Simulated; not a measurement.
## Nudged elastic band run: F4H6O2SiW

Input file:

```yaml
crystal:
  periodic: [false, false, false]
  atoms:
    - { symbol: W, position_ang: [-0.001218, -0.129176, 0.071099] }
    - { symbol: O, position_ang: [0.365569, 0.625577, 1.777382] }
    - { symbol: H, position_ang: [-0.078233, 1.35828, 2.174251] }
    - { symbol: F, position_ang: [1.79523, 0.191363, -0.261335] }
    - { symbol: H, position_ang: [-1.018088, 1.161669, 0.243304] }
    - { symbol: F, position_ang: [-1.579607, -0.899413, 0.703241] }
    - { symbol: F, position_ang: [-0.019159, -1.716796, -0.971881] }
    - { symbol: F, position_ang: [-0.251856, 0.644522, -1.595255] }
    - { symbol: O, position_ang: [0.861764, -1.768475, 1.343544] }
    - { symbol: Si, position_ang: [1.069417, -3.438945, 0.990849] }
    - { symbol: H, position_ang: [2.006282, -3.57685, -0.127895] }
    - { symbol: H, position_ang: [1.655155, -3.980009, 2.234788] }
    - { symbol: H, position_ang: [-0.241337, -4.040348, 0.730056] }
    - { symbol: H, position_ang: [1.110683, -1.433501, 2.197753] }
basis:
  gaussian: { orbitals: def2-SVP }
hamiltonian:
  xc: hf
neb:
  order_check: false
  images: 7
  f_tol: 0.03
  max_iterations: 60
  final_atoms:
    - { symbol: W, position_ang: [0.21954179, -0.28900121, -0.07958972] }
    - { symbol: O, position_ang: [-0.66982755, -0.47514029, 2.0429158] }
    - { symbol: H, position_ang: [-0.67939858, 0.31257566, 2.57281319] }
    - { symbol: F, position_ang: [1.9277995, 0.16839701, -0.73649945] }
    - { symbol: H, position_ang: [1.09829353, 0.43530027, 1.13227867] }
    - { symbol: F, position_ang: [-0.67507347, 1.33578098, 0.16461736] }
    - { symbol: F, position_ang: [-1.5056059, -1.1031743, -0.11666457] }
    - { symbol: F, position_ang: [-0.06692557, -0.06208976, -1.9018044] }
    - { symbol: O, position_ang: [0.90015614, -1.92264191, 0.34374186] }
    - { symbol: Si, position_ang: [1.54506017, -3.36586508, 0.92083491] }
    - { symbol: H, position_ang: [1.91826557, -4.18594347, -0.24289438] }
    - { symbol: H, position_ang: [2.72012108, -3.03891797, 1.74737856] }
    - { symbol: H, position_ang: [0.51029733, -4.03620737, 1.73014627] }
    - { symbol: H, position_ang: [-1.56810207, -0.77517456, 1.93262689] }
  initial_path:
    images:
      - { positions_ang: [[-0.001218, -0.129176, 0.071099], [0.365569, 0.625577, 1.777382], [-0.078233, 1.35828, 2.174251], [1.79523, 0.191363, -0.261335], [-1.018088, 1.161669, 0.243304], [-1.579607, -0.899413, 0.703241], [-0.019159, -1.716796, -0.971881], [-0.251856, 0.644522, -1.595255], [0.861764, -1.768475, 1.343544], [1.069417, -3.438945, 0.990849], [2.006282, -3.57685, -0.127895], [1.655155, -3.980009, 2.234788], [-0.241337, -4.040348, 0.730056], [1.110683, -1.433501, 2.197753]] }
      - { positions_ang: [[-0.02258811, -0.10464247, 0.05394493], [0.29580257, 0.47716255, 1.90430029], [-0.2551705, 0.95230295, 2.3051042], [1.78571165, 0.14879711, -0.23071809], [-0.79822394, 1.29315784, 0.17223219], [-1.66734363, -0.69535556, 0.56338895], [-0.02207924, -1.75749883, -0.71660228], [-0.24554732, 0.46291508, -1.65682047], [1.01519611, -1.70317571, 1.16597337], [1.10211632, -3.36434471, 0.97181165], [1.8793501, -3.6577901, -0.16981959], [1.7564756, -3.88489798, 2.17643661], [-0.2304976, -3.86591223, 0.8683423], [1.08139998, -1.30281995, 2.10232695]] }
      - { positions_ang: [[-0.04395823, -0.08010895, 0.03679085], [0.22603615, 0.32874811, 2.03121859], [-0.43210799, 0.54632591, 2.43595739], [1.7761933, 0.10623123, -0.20010118], [-0.57835988, 1.42464667, 0.10116037], [-1.75508025, -0.49129813, 0.42353689], [-0.02499947, -1.79820167, -0.46132356], [-0.23923863, 0.28130816, -1.71838594], [1.16862822, -1.63787641, 0.98840274], [1.13481565, -3.28974441, 0.9527743], [1.7524182, -3.7387302, -0.21174418], [1.85779619, -3.78978696, 2.11808522], [-0.21965821, -3.69147645, 1.0066286], [1.05211696, -1.1721389, 2.0069009]] }
      - { positions_ang: [[-0.06532834, -0.05557542, 0.01963678], [0.15626972, 0.18033366, 2.15813688], [-0.60904549, 0.14034886, 2.56681059], [1.76667495, 0.06366534, -0.16948428], [-0.35849582, 1.55613551, 0.03008856], [-1.84281688, -0.28724069, 0.28368484], [-0.02791971, -1.8389045, -0.20604484], [-0.23292995, 0.09970124, -1.77995141], [1.32206033, -1.57257712, 0.81083211], [1.16751497, -3.21514412, 0.93373695], [1.6254863, -3.81967029, -0.25366877], [1.95911679, -3.69467594, 2.05973384], [-0.20881881, -3.51704068, 1.1449149], [1.02283395, -1.04145785, 1.91147485]] }
      - { positions_ang: [[-0.08669845, -0.0310419, 0.00248271], [0.08650329, 0.03191922, 2.28505517], [-0.78598298, -0.26562819, 2.69766379], [1.75715659, 0.02109945, -0.13886737], [-0.13863177, 1.68762434, -0.04098325], [-1.9305535, -0.08318325, 0.14383278], [-0.03083995, -1.87960733, 0.04923388], [-0.22662126, -0.08190568, -1.84151688], [1.47549244, -1.50727783, 0.63326148], [1.2002143, -3.14054382, 0.9146996], [1.49855439, -3.90061039, -0.29559336], [2.06043738, -3.59956491, 2.00138245], [-0.19797942, -3.3426049, 1.28320119], [0.99355093, -0.9107768, 1.81604879]] }
      - { positions_ang: [[-0.01013839, -0.09553173, -0.0180354], [-0.10257942, -0.09484566, 2.22452033], [-0.75933688, -0.12107722, 2.66645114], [1.79981732, 0.05792384, -0.28827539], [0.17059956, 1.37454332, 0.25233223], [-1.61668349, 0.27155781, 0.14902893], [-0.39953144, -1.68549907, 0.00775927], [-0.18669734, -0.0769517, -1.85658876], [1.33165837, -1.61111885, 0.56088158], [1.28642576, -3.19687414, 0.91623343], [1.60348219, -3.97194366, -0.28241861], [2.22535831, -3.45940318, 1.93788148], [-0.02091023, -3.51600552, 1.39493746], [0.35313768, -0.87687624, 1.84519332]] }
      - { positions_ang: [[0.06642167, -0.16002156, -0.03855351], [-0.29166213, -0.22161054, 2.16398549], [-0.73269078, 0.02347374, 2.63523849], [1.84247805, 0.09474823, -0.43768341], [0.47983088, 1.06146231, 0.54564771], [-1.30281349, 0.62629886, 0.15422507], [-0.76822292, -1.49139082, -0.03371534], [-0.14677341, -0.07199772, -1.87166064], [1.18782429, -1.71495987, 0.48850167], [1.37263723, -3.25320445, 0.91776726], [1.70840998, -4.04327693, -0.26924387], [2.39027923, -3.31924144, 1.8743805], [0.15615896, -3.68940613, 1.50667373], [-0.28727557, -0.84297568, 1.87433784]] }
      - { positions_ang: [[0.14298173, -0.22451138, -0.05907161], [-0.48074484, -0.34837541, 2.10345064], [-0.70604468, 0.1680247, 2.60402584], [1.88513878, 0.13157262, -0.58709143], [0.78906221, 0.74838129, 0.83896319], [-0.98894348, 0.98103992, 0.15942122], [-1.13691441, -1.29728256, -0.07518995], [-0.10684949, -0.06704374, -1.88673252], [1.04399022, -1.81880089, 0.41612177], [1.4588487, -3.30953477, 0.91930108], [1.81333778, -4.1146102, -0.25606912], [2.55520016, -3.1790797, 1.81087953], [0.33322815, -3.86280675, 1.61841], [-0.92768882, -0.80907512, 1.90348237]] }
      - { positions_ang: [[0.21954179, -0.28900121, -0.07958972], [-0.66982755, -0.47514029, 2.0429158], [-0.67939858, 0.31257566, 2.57281319], [1.9277995, 0.16839701, -0.73649945], [1.09829353, 0.43530027, 1.13227867], [-0.67507347, 1.33578098, 0.16461736], [-1.5056059, -1.1031743, -0.11666457], [-0.06692557, -0.06208976, -1.9018044], [0.90015614, -1.92264191, 0.34374186], [1.54506017, -3.36586508, 0.92083491], [1.91826557, -4.18594347, -0.24289438], [2.72012108, -3.03891797, 1.74737856], [0.51029733, -4.03620737, 1.73014627], [-1.56810207, -0.77517456, 1.93262689]] }
```

Run as:

```bash
$ dft run input.yaml --threads 4 --pin off --max-ram 5120MiB --backend cpu --events-out ev --progress --plain --runs-dir out
```

Output, in part (warnings, iteration lines):

```
NEB end point (image 0): max|allowed force component| = 2.348e-2 eV/Å (the criterion of neb.relax_end_points is 1.000e-2)
NEB end point (image 8): max|allowed force component| = 2.958e-2 eV/Å (the criterion of neb.relax_end_points is 1.000e-2)
NEB iter   1: max|band force component| = 4.008e1 eV/Å  barrier→ = 16.8668 eV  barrier← = 17.1559 eV  Δτ_max = 0.2000 Å  (471 SCF iters)
NEB iter   2: max|band force component| = 8.368e0 eV/Å  barrier→ = 6.6188 eV  barrier← = 6.9078 eV  Δτ_max = 0.2000 Å  (338 SCF iters)
NEB iter   3: max|band force component| = 4.243e0 eV/Å  barrier→ = 3.5071 eV  barrier← = 3.7962 eV  Δτ_max = 0.2000 Å  (327 SCF iters)
NEB iter   4: max|band force component| = 2.199e0 eV/Å  barrier→ = 2.4271 eV  barrier← = 2.7162 eV  Δτ_max = 0.2000 Å  (319 SCF iters)
NEB iter   5: max|band force component| = 1.792e0 eV/Å  barrier→ = 1.8799 eV  barrier← = 2.1689 eV  Δτ_max = 0.1981 Å  (318 SCF iters)
NEB iter   6: max|band force component| = 3.961e0 eV/Å  barrier→ = 1.6237 eV  barrier← = 1.9128 eV  Δτ_max = 0.1010 Å  (311 SCF iters)
NEB iter   7: max|band force component| = 7.568e-1 eV/Å  barrier→ = 1.5247 eV  barrier← = 1.8138 eV  Δτ_max = 0.1930 Å  (305 SCF iters)
NEB iter   8: max|band force component| = 9.649e-1 eV/Å  barrier→ = 1.3845 eV  barrier← = 1.6736 eV  Δτ_max = 0.0978 Å  (317 SCF iters)
NEB iter   9: max|band force component| = 1.084e0 eV/Å  barrier→ = 1.2313 eV  barrier← = 1.5204 eV  Δτ_max = 0.0492 Å  (313 SCF iters)
NEB iter  10: max|band force component| = 8.310e-1 eV/Å  barrier→ = 1.1052 eV  barrier← = 1.3943 eV  Δτ_max = 0.0975 Å  (313 SCF iters)
NEB iter  11: max|band force component| = 1.280e0 eV/Å  barrier→ = 0.9222 eV  barrier← = 1.2112 eV  Δτ_max = 0.0494 Å  (310 SCF iters)
NEB iter  12: max|band force component| = 6.076e-1 eV/Å  barrier→ = 0.7991 eV  barrier← = 1.0882 eV  Δτ_max = 0.0980 Å  (311 SCF iters)
NEB iter  13: max|band force component| = 5.417e-1 eV/Å  barrier→ = 0.6381 eV  barrier← = 0.9271 eV  Δτ_max = 0.0989 Å  (316 SCF iters)
NEB iter  14: max|band force component| = 3.371e-1 eV/Å  barrier→ = 0.5004 eV  barrier← = 0.7895 eV  CI = image 4  Δτ_max = 0.1950 Å  (312 SCF iters)
NEB iter  15: max|band force component| = 6.968e-1 eV/Å  barrier→ = 0.7853 eV  barrier← = 1.0743 eV  CI = image 4  Δτ_max = 0.1958 Å  (314 SCF iters)
NEB iter  16: max|band force component| = 8.694e-1 eV/Å  barrier→ = 1.0871 eV  barrier← = 1.3761 eV  CI = image 4  Δτ_max = 0.0984 Å  (317 SCF iters)
NEB iter  17: max|band force component| = 1.066e0 eV/Å  barrier→ = 1.0472 eV  barrier← = 1.3363 eV  CI = image 4  Δτ_max = 0.0983 Å  (309 SCF iters)
NEB iter  18: max|band force component| = 1.152e0 eV/Å  barrier→ = 1.0570 eV  barrier← = 1.3460 eV  CI = image 4  Δτ_max = 0.1995 Å  (309 SCF iters)
NEB iter  19: max|band force component| = 1.310e0 eV/Å  barrier→ = 0.9985 eV  barrier← = 1.2876 eV  CI = image 4  Δτ_max = 0.1967 Å  (308 SCF iters)
NEB iter  20: max|band force component| = 1.141e0 eV/Å  barrier→ = 0.9440 eV  barrier← = 1.2331 eV  CI = image 4  Δτ_max = 0.1965 Å  (311 SCF iters)
NEB iter  21: max|band force component| = 7.101e-1 eV/Å  barrier→ = 0.9105 eV  barrier← = 1.1995 eV  CI = image 4  Δτ_max = 0.1987 Å  (312 SCF iters)
NEB iter  22: max|band force component| = 7.178e-1 eV/Å  barrier→ = 0.8743 eV  barrier← = 1.1634 eV  CI = image 4  Δτ_max = 0.2000 Å  (326 SCF iters)
NEB iter  23: max|band force component| = 6.136e-1 eV/Å  barrier→ = 0.8596 eV  barrier← = 1.1487 eV  CI = image 4  Δτ_max = 0.1034 Å  (321 SCF iters)
NEB iter  24: max|band force component| = 4.219e-1 eV/Å  barrier→ = 0.8455 eV  barrier← = 1.1346 eV  CI = image 4  Δτ_max = 0.1980 Å  (309 SCF iters)
NEB iter  25: max|band force component| = 3.092e-1 eV/Å  barrier→ = 0.8331 eV  barrier← = 1.1221 eV  CI = image 4  Δτ_max = 0.1886 Å  (306 SCF iters)
NEB iter  26: max|band force component| = 2.174e-1 eV/Å  barrier→ = 0.8270 eV  barrier← = 1.1161 eV  CI = image 4  Δτ_max = 0.2000 Å  (312 SCF iters)
NEB iter  27: max|band force component| = 3.133e-1 eV/Å  barrier→ = 0.8213 eV  barrier← = 1.1104 eV  CI = image 4  Δτ_max = 0.0998 Å  (310 SCF iters)
NEB iter  28: max|band force component| = 1.807e-1 eV/Å  barrier→ = 0.8147 eV  barrier← = 1.1037 eV  CI = image 4  Δτ_max = 0.1000 Å  (311 SCF iters)
NEB iter  29: max|band force component| = 1.593e-1 eV/Å  barrier→ = 0.8101 eV  barrier← = 1.0992 eV  CI = image 4  Δτ_max = 0.0501 Å  (315 SCF iters)
NEB iter  30: max|band force component| = 2.148e-1 eV/Å  barrier→ = 0.8030 eV  barrier← = 1.0920 eV  CI = image 4  Δτ_max = 0.0501 Å  (317 SCF iters)
NEB iter  31: max|band force component| = 2.086e-1 eV/Å  barrier→ = 0.7996 eV  barrier← = 1.0887 eV  CI = image 4  Δτ_max = 0.1002 Å  (313 SCF iters)
NEB iter  32: max|band force component| = 1.641e-1 eV/Å  barrier→ = 0.7946 eV  barrier← = 1.0837 eV  CI = image 4  Δτ_max = 0.1008 Å  (306 SCF iters)
NEB iter  33: max|band force component| = 1.712e-1 eV/Å  barrier→ = 0.7919 eV  barrier← = 1.0810 eV  CI = image 4  Δτ_max = 0.0503 Å  (300 SCF iters)
NEB iter  34: max|band force component| = 1.379e-1 eV/Å  barrier→ = 0.7878 eV  barrier← = 1.0769 eV  CI = image 4  Δτ_max = 0.0501 Å  (310 SCF iters)
NEB iter  35: max|band force component| = 1.607e-1 eV/Å  barrier→ = 0.7833 eV  barrier← = 1.0723 eV  CI = image 4  Δτ_max = 0.0250 Å  (307 SCF iters)
NEB iter  36: max|band force component| = 7.378e-2 eV/Å  barrier→ = 0.7810 eV  barrier← = 1.0701 eV  CI = image 4  Δτ_max = 0.0501 Å  (312 SCF iters)
NEB iter  37: max|band force component| = 7.066e-2 eV/Å  barrier→ = 0.7787 eV  barrier← = 1.0678 eV  CI = image 4  Δτ_max = 0.0501 Å  (304 SCF iters)
NEB iter  38: max|band force component| = 6.519e-2 eV/Å  barrier→ = 0.7778 eV  barrier← = 1.0669 eV  CI = image 4  Δτ_max = 0.0501 Å  (302 SCF iters)
NEB iter  39: max|band force component| = 4.989e-2 eV/Å  barrier→ = 0.7770 eV  barrier← = 1.0661 eV  CI = image 4  Δτ_max = 0.0501 Å  (309 SCF iters)
NEB iter  40: max|band force component| = 5.669e-2 eV/Å  barrier→ = 0.7768 eV  barrier← = 1.0658 eV  CI = image 4  Δτ_max = 0.0501 Å  (308 SCF iters)
NEB iter  41: max|band force component| = 5.071e-2 eV/Å  barrier→ = 0.7767 eV  barrier← = 1.0657 eV  CI = image 4  Δτ_max = 0.0500 Å  (311 SCF iters)
NEB iter  42: max|band force component| = 4.644e-2 eV/Å  barrier→ = 0.7763 eV  barrier← = 1.0653 eV  CI = image 4  Δτ_max = 0.0501 Å  (312 SCF iters)
NEB iter  43: max|band force component| = 8.653e-2 eV/Å  barrier→ = 0.7755 eV  barrier← = 1.0646 eV  CI = image 4  Δτ_max = 0.0500 Å  (314 SCF iters)
NEB iter  44: max|band force component| = 1.600e-1 eV/Å  barrier→ = 0.7759 eV  barrier← = 1.0649 eV  CI = image 4  Δτ_max = 0.0500 Å  (313 SCF iters)
NEB iter  45: max|band force component| = 2.680e-1 eV/Å  barrier→ = 0.7782 eV  barrier← = 1.0672 eV  CI = image 4  Δτ_max = 0.1000 Å  (310 SCF iters)
NEB iter  46: max|band force component| = 3.517e-1 eV/Å  barrier→ = 0.7824 eV  barrier← = 1.0714 eV  CI = image 4  Δτ_max = 0.1999 Å  (306 SCF iters)
NEB iter  47: max|band force component| = 3.656e-1 eV/Å  barrier→ = 0.7872 eV  barrier← = 1.0762 eV  CI = image 4  Δτ_max = 0.1999 Å  (304 SCF iters)
NEB iter  48: max|band force component| = 2.702e-1 eV/Å  barrier→ = 0.7901 eV  barrier← = 1.0791 eV  CI = image 4  Δτ_max = 0.1997 Å  (309 SCF iters)
NEB iter  49: max|band force component| = 2.133e-1 eV/Å  barrier→ = 0.7818 eV  barrier← = 1.0709 eV  CI = image 4  Δτ_max = 0.1672 Å  (310 SCF iters)
NEB iter  50: max|band force component| = 2.166e-1 eV/Å  barrier→ = 0.7791 eV  barrier← = 1.0682 eV  CI = image 4  Δτ_max = 0.0836 Å  (306 SCF iters)
NEB iter  51: max|band force component| = 1.780e-1 eV/Å  barrier→ = 0.7776 eV  barrier← = 1.0666 eV  CI = image 4  Δτ_max = 0.0843 Å  (306 SCF iters)
NEB iter  52: max|band force component| = 2.389e-1 eV/Å  barrier→ = 0.7709 eV  barrier← = 1.0600 eV  CI = image 4  Δτ_max = 0.0834 Å  (307 SCF iters)
NEB iter  53: max|band force component| = 7.423e-1 eV/Å  barrier→ = 0.7582 eV  barrier← = 1.0473 eV  CI = image 4  Δτ_max = 0.0421 Å  (309 SCF iters)
NEB iter  54: max|band force component| = 6.824e-1 eV/Å  barrier→ = 0.7473 eV  barrier← = 1.0364 eV  CI = image 4  Δτ_max = 0.0832 Å  (310 SCF iters)
NEB iter  55: max|band force component| = 9.766e-1 eV/Å  barrier→ = 0.7292 eV  barrier← = 1.0183 eV  CI = image 4  Δτ_max = 0.1668 Å  (309 SCF iters)
NEB iter  56: max|band force component| = 1.407e0 eV/Å  barrier→ = 0.6664 eV  barrier← = 0.9554 eV  CI = image 4  Δτ_max = 0.1672 Å  (312 SCF iters)
NEB iter  57: max|band force component| = 1.612e0 eV/Å  barrier→ = 0.5632 eV  barrier← = 0.8522 eV  CI = image 4  Δτ_max = 0.0834 Å  (312 SCF iters)
NEB iter  58: max|band force component| = 1.718e0 eV/Å  barrier→ = 0.5423 eV  barrier← = 0.8313 eV  CI = image 4  Δτ_max = 0.0835 Å  (310 SCF iters)
NEB iter  59: max|band force component| = 1.754e0 eV/Å  barrier→ = 0.5027 eV  barrier← = 0.7917 eV  CI = image 4  Δτ_max = 0.1678 Å  (312 SCF iters)
NEB iter  60: max|band force component| = 1.870e0 eV/Å  barrier→ = 0.4798 eV  barrier← = 0.7688 eV  CI = image 4  Δτ_max = 0.2000 Å  (311 SCF iters)
Error: NEB band did not converge after 60 iterations: max|band force component| = 1.87e0 eV/Å (threshold 3.0e-2); raise `neb.max_iterations` in a new run, which can start from the last band evaluated (`neb.initial_path`, with `crystal.atoms` and `neb.final_atoms` set to its first and last images), …
```

It did not converge within its limit. The band didn't meet its force threshold, so its energies are provisional: the largest band force was still 1.87 eV/Å, and over the last iterations the top moved between 0.48 and 0.54 eV. Neighbouring images lie up to 3.2 Å apart, so the band is torn or far too coarse. Inner images lie below an end point, which means an intermediate or an end that isn't the lowest structure nearby. The orbitals stay closed-shell, which can raise the energy where a bond breaks towards radicals; this wasn't checked here.

Final band (atoms are numbered from 1 in the order of the input):

```
image  path coordinate (Å)  energy (eV)  O9–H14 (Å)  O2–H14 (Å)
    0                 0.00         0.00        0.95        2.23
    1                 2.52         0.24        0.95        2.71
    2                 5.05        -0.03        0.95        3.19
    3                 7.57         0.08        0.95        2.87
    4                10.09         0.48        0.94        1.98
    5                13.21         0.01        2.21        0.95
    6                16.33         0.10        3.04        0.95
    7                19.48        -0.28        3.20        0.95
    8                22.63        -0.29        3.15        0.95
```

Time of the run: 20 min on 4 threads of Arm Neoverse V1, on a shared host, peak memory 0.54 GiB.
